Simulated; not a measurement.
Ionisation ladder of indium, from In XXIII to In XLIV. Each ion is in the ground configuration listed by NIST, and IE = E(next ion) - E(this ion). All-electron calculation, Dirac Kohn-Sham, BLYP, spin-unpolarised, spherical densities, finite nucleus; open shells fill j = l - 1/2 first; Fermi nuclear charge, rms radius 4.6156 fm. Program: a radial shooting solver on a logarithmic mesh with Libxc functionals.

In XXIII: configuration [Ar] 3d9; E (hartree) -5654.73224; IE, Delta-SCF (eV) 1113.6; -e(HOMO) (eV) 1078.5; HOMO 3d5/2; <r> HOMO (bohr) 0.311; IE, NIST (eV) 1109; kind theory; error (eV) +4.6
In XXIV: configuration [Ar] 3d8; E (hartree) -5613.80703; IE, Delta-SCF (eV) 1185.0; -e(HOMO) (eV) 1149.0; HOMO 3d5/2; <r> HOMO (bohr) 0.307; IE, NIST (eV) 1181; kind theory; error (eV) +4.0
In XXV: configuration [Ar] 3d7; E (hartree) -5570.26085; IE, Delta-SCF (eV) 1257.8; -e(HOMO) (eV) 1221.1; HOMO 3d5/2; <r> HOMO (bohr) 0.302; IE, NIST (eV) 1255; kind theory; error (eV) +2.8
In XXVI: configuration [Ar] 3d6; E (hartree) -5524.03646; IE, Delta-SCF (eV) 1332.2; -e(HOMO) (eV) 1294.8; HOMO 3d5/2; <r> HOMO (bohr) 0.298; IE, NIST (eV) 1328; kind theory; error (eV) +4.2
In XXVII: configuration [Ar] 3d5; E (hartree) -5475.07748; IE, Delta-SCF (eV) 1408.2; -e(HOMO) (eV) 1370.0; HOMO 3d5/2; <r> HOMO (bohr) 0.294; IE, NIST (eV) 1413; kind theory; error (eV) -4.8
In XXVIII: configuration [Ar] 3d4; E (hartree) -5423.32840; IE, Delta-SCF (eV) 1496.0; -e(HOMO) (eV) 1456.7; HOMO 3d3/2; <r> HOMO (bohr) 0.287; IE, NIST (eV) 1496; kind theory; error (eV) 0.0
In XXIX: configuration [Ar] 3d3; E (hartree) -5368.35193; IE, Delta-SCF (eV) 1575.5; -e(HOMO) (eV) 1535.5; HOMO 3d3/2; <r> HOMO (bohr) 0.284; IE, NIST (eV) 1575; kind theory; error (eV) +0.5
In XXX: configuration [Ar] 3d2; E (hartree) -5310.45275; IE, Delta-SCF (eV) 1656.5; -e(HOMO) (eV) 1615.8; HOMO 3d3/2; <r> HOMO (bohr) 0.280; IE, NIST (eV) 1659; kind theory; error (eV) -2.5
In XXXI: configuration [Ar] 3d1; E (hartree) -5249.57765; IE, Delta-SCF (eV) 1738.9; -e(HOMO) (eV) 1697.5; HOMO 3d3/2; <r> HOMO (bohr) 0.277; IE, NIST (eV) 1738; kind theory; error (eV) +0.9
In XXXII: configuration [Ar]; E (hartree) -5185.67482; IE, Delta-SCF (eV) 1966.4; -e(HOMO) (eV) 1929.6; HOMO 3p3/2; <r> HOMO (bohr) 0.311; IE, NIST (eV) 1961; kind semi-emp.; error (eV) +5.4
In XXXIII: configuration [Ne] 3s2 3p5; E (hartree) -5113.41046; IE, Delta-SCF (eV) 2040.5; -e(HOMO) (eV) 2003.3; HOMO 3p3/2; <r> HOMO (bohr) 0.309; IE, NIST (eV) 2029; kind semi-emp.; error (eV) +12.0
In XXXIV: configuration [Ne] 3s2 3p4; E (hartree) -5038.42333; IE, Delta-SCF (eV) 2115.2; -e(HOMO) (eV) 2077.8; HOMO 3p3/2; <r> HOMO (bohr) 0.306; IE, NIST (eV) 2111; kind semi-emp.; error (eV) +4.2
In XXXV: configuration [Ne] 3s2 3p3; E (hartree) -4960.69074; IE, Delta-SCF (eV) 2190.5; -e(HOMO) (eV) 2152.8; HOMO 3p3/2; <r> HOMO (bohr) 0.304; IE, NIST (eV) 2207; kind semi-emp.; error (eV) -16.5
In XXXVI: configuration [Ne] 3s2 3p2; E (hartree) -4880.19318; IE, Delta-SCF (eV) 2320.7; -e(HOMO) (eV) 2281.8; HOMO 3p1/2; <r> HOMO (bohr) 0.294; IE, NIST (eV) 2317; kind semi-emp.; error (eV) +3.7
In XXXVII: configuration [Ne] 3s2 3p1; E (hartree) -4794.90862; IE, Delta-SCF (eV) 2398.6; -e(HOMO) (eV) 2359.6; HOMO 3p1/2; <r> HOMO (bohr) 0.292; IE, NIST (eV) 2373; kind semi-emp.; error (eV) +25.6
In XXXVIII: configuration [Ne] 3s2; E (hartree) -4706.76162; IE, Delta-SCF (eV) 2560.2; -e(HOMO) (eV) 2523.8; HOMO 3s1/2; <r> HOMO (bohr) 0.305; IE, NIST (eV) 2555; kind semi-emp.; error (eV) +5.2
In XXXIX: configuration [Ne] 3s1; E (hartree) -4612.67611; IE, Delta-SCF (eV) 2632.1; -e(HOMO) (eV) 2596.4; HOMO 3s1/2; <r> HOMO (bohr) 0.303; IE, NIST (eV) 2628.8; kind semi-emp.; error (eV) +3.3
In XL: configuration [Ne]; E (hartree) -4515.94953; IE, Delta-SCF (eV) 6129.8; -e(HOMO) (eV) 6025.4; HOMO 2p3/2; <r> HOMO (bohr) 0.111; IE, NIST (eV) 6126; kind semi-emp.; error (eV) +3.8
In XLI: configuration [He] 2s2 2p5; E (hartree) -4290.68267; IE, Delta-SCF (eV) 6340.1; -e(HOMO) (eV) 6234.6; HOMO 2p3/2; <r> HOMO (bohr) 0.110; IE, NIST (eV) 6331; kind semi-emp.; error (eV) +9.1
In XLII: configuration [He] 2s2 2p4; E (hartree) -4057.68766; IE, Delta-SCF (eV) 6552.4; -e(HOMO) (eV) 6446.0; HOMO 2p3/2; <r> HOMO (bohr) 0.109; IE, NIST (eV) 6554; kind semi-emp.; error (eV) -1.6
In XLIII: configuration [He] 2s2 2p3; E (hartree) -3816.89015; IE, Delta-SCF (eV) 6766.5; -e(HOMO) (eV) 6659.2; HOMO 2p3/2; <r> HOMO (bohr) 0.108; IE, NIST (eV) 6770; kind semi-emp.; error (eV) -3.5
In XLIV: configuration [He] 2s2 2p2; E (hartree) -3568.22710; IE, Delta-SCF (eV) 7225.8; -e(HOMO) (eV) 7113.0; HOMO 2p1/2; <r> HOMO (bohr) 0.102; IE, NIST (eV) 7196; kind semi-emp.; error (eV) +29.8

Reference values: NIST Atomic Spectra Database (exp. = measured, semi-emp. = semi-empirical, theory = theoretical value adopted there). Errors are taken from the NIST values before rounding. The ionisation energy per charge of the ion left behind rises most, in proportion, at In XL ([Ne]), from 67.489 to 153.25 eV. Against the entries that are not theoretical the mean signed error is +0.2 % and the largest +1.1 %. Spin polarisation and multiplet splitting are left out, so open shells lie too high by an amount that depends on their filling.

Beside tabulated values, note that spin-unpolarised runs miss the spin-polarisation part of the exchange energy of open shells.

Timing: 23 timed runs behind this took 0.04 to 0.08 s of wall time each (median 0.06 s), on one thread (processor not recorded).
